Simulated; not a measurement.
Zr III, configuration [Kr] 4d2.

Method: Dirac Kohn-Sham, exchange-only B88, spin-unpolarised, spherical densities, finite nucleus; open shells are shared between the two j in proportion to 2j + 1; Fermi nuclear charge, rms radius 4.2694 fm; computed with a radial shooting solver on a logarithmic mesh with Libxc functionals.

Energy parts (eV):
total: -97873.525
kinetic: 101192.055
electron-nucleus: -235732.413
Hartree: 39723.804
exchange: -3056.971

Orbitals (lengths in bohr, moments of r in powers of bohr; r(90%) holds 90 % of the orbital's charge):
orbital  occ.  eigenvalue (eV)  r(90%)      <r>     <r^2>
1s1/2       2        -17833.97  0.0664  0.03706  0.001852
2s1/2       2        -2482.095   0.251   0.1623   0.03111
2p1/2       2        -2273.591   0.227   0.1386   0.02359
2p3/2       4        -2187.674   0.233   0.1430   0.02498
3s1/2       2        -417.6631   0.679   0.4584    0.2411
3p1/2       2        -340.0479   0.690   0.4550    0.2416
3p3/2       4        -326.3694   0.705   0.4655    0.2527
3d3/2       4        -189.4270   0.725   0.4506    0.2457
3d5/2       6        -186.9283   0.731   0.4541    0.2495
4s1/2       2         -67.8260    1.77    1.212     1.667
4p1/2       2         -46.9937    2.00    1.345     2.074
4p3/2       4         -45.2052    2.05    1.375     2.170
4d3/2     0.8         -16.4477    3.22    2.033     4.942
4d5/2     1.2         -16.2965    3.25    2.049     5.020
5s1/2       0         -15.4798    4.66    3.225     11.68
5p1/2       0         -11.3550    5.59    3.849     16.68
5p3/2       0         -11.1409    5.68    3.917     17.26

The highest occupied level is 4d5/2 at -16.296 eV. For comparison, the ionisation energy in NIST's Atomic Spectra Database is 23.170 eV (semi-empirical). In exact Kohn-Sham theory the highest level is minus the ionisation energy, but local and semilocal functionals leave it too shallow, through self-interaction and a potential that decays too fast; potentials with the right tail come closer.

Beside tabulated values, note that spin-unpolarised runs miss the spin-polarisation part of the exchange energy of open shells.

Run time: the run behind this took 0.16 s (wall time) on one thread (processor not recorded).
